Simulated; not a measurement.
All-electron atom: Rf XXI in [Xe] 4f14 5d(3/2: 4, 5/2: 5) 5f(5/2: 5, 7/2: 0) 6s2 (not the ground configuration). All-electron calculation, Dirac Kohn-Sham, relativistic LDA (MacDonald-Vosko exchange, VWN5 correlation), spin-unpolarised, spherical densities, finite nucleus; Fermi nuclear charge, rms radius 5.95 fm (estimated from 0.836 A^(1/3) + 0.57 fm). Program: a radial shooting solver on a logarithmic mesh with Libxc functionals.

Normalised radial functions P(r) = r R(r) (large component), r in bohr:

| r | 5p3/2 | 5d5/2 |
|---|---|---|
| 0.0022 | 0.0213 | 0.0003 |
| 0.002541 | 0.0273 | 0.0004 |
| 0.002911 | 0.0344 | 0.0006 |
| 0.003336 | 0.0433 | 0.0009 |
| 0.003852 | 0.0550 | 0.0014 |
| 0.004413 | 0.0686 | 0.0020 |
| 0.005056 | 0.0851 | 0.0029 |
| 0.005793 | 0.1052 | 0.0042 |
| 0.00669 | 0.1307 | 0.0063 |
| 0.007665 | 0.1592 | 0.0090 |
| 0.008781 | 0.1924 | 0.0128 |
| 0.01014 | 0.2326 | 0.0186 |
| 0.01162 | 0.2749 | 0.0263 |
| 0.01331 | 0.3205 | 0.0369 |
| 0.01537 | 0.3703 | 0.0523 |
| 0.01761 | 0.4157 | 0.0719 |
| 0.02018 | 0.4554 | 0.0979 |
| 0.02312 | 0.4839 | 0.1315 |
| 0.0267 | 0.4942 | 0.1770 |
| 0.03059 | 0.4771 | 0.2302 |
| 0.03505 | 0.4261 | 0.2934 |
| 0.04047 | 0.3283 | 0.3698 |
| 0.04637 | 0.1920 | 0.4470 |
| 0.05312 | 0.0170 | 0.5225 |
| 0.06135 | -0.1960 | 0.5893 |
| 0.07029 | -0.3985 | 0.6255 |
| 0.08053 | -0.5676 | 0.6190 |
| 0.09226 | -0.6637 | 0.5537 |
| 0.1066 | -0.6440 | 0.4075 |
| 0.1221 | -0.4866 | 0.1946 |
| 0.1399 | -0.1992 | -0.0768 |
| 0.1615 | 0.1992 | -0.3908 |
| 0.1851 | 0.5803 | -0.6583 |
| 0.212 | 0.8613 | -0.8341 |
| 0.2448 | 0.9424 | -0.8568 |
| 0.2805 | 0.7565 | -0.6883 |
| 0.3214 | 0.3286 | -0.3408 |
| 0.3682 | -0.2544 | 0.1347 |
| 0.4252 | -0.8862 | 0.6783 |
| 0.4872 | -1.3434 | 1.1191 |
| 0.5582 | -1.5620 | 1.3982 |
| 0.6446 | -1.5106 | 1.4681 |
| 0.7385 | -1.2568 | 1.3350 |
| 0.8461 | -0.9095 | 1.0706 |
| 0.9771 | -0.5535 | 0.7388 |
| 1.119 | -0.2966 | 0.4538 |
| 1.283 | -0.1346 | 0.2408 |
| 1.469 | -0.0508 | 0.1085 |
| 1.697 | -0.0144 | 0.0381 |
| 1.944 | -0.0034 | 0.0114 |
| 2.228 | -0.0006 | 0.0027 |
| 2.572 | -0.0001 | 0.0004 |
| 2.947 | 0.0000 | 0.0001 |

5p3/2: eigenvalue -740.27 eV, 3 radial nodes at r = 0.0538, 0.151, 0.348 bohr, <r> = 0.604 bohr, 90 % of the charge inside 0.851 bohr. 5d5/2: eigenvalue -588.38 eV, 2 radial nodes at r = 0.135, 0.355 bohr, <r> = 0.657 bohr, 90 % of the charge inside 0.939 bohr.

Run time: the calculation behind this took 0.36 s of wall time on one thread (processor not recorded).
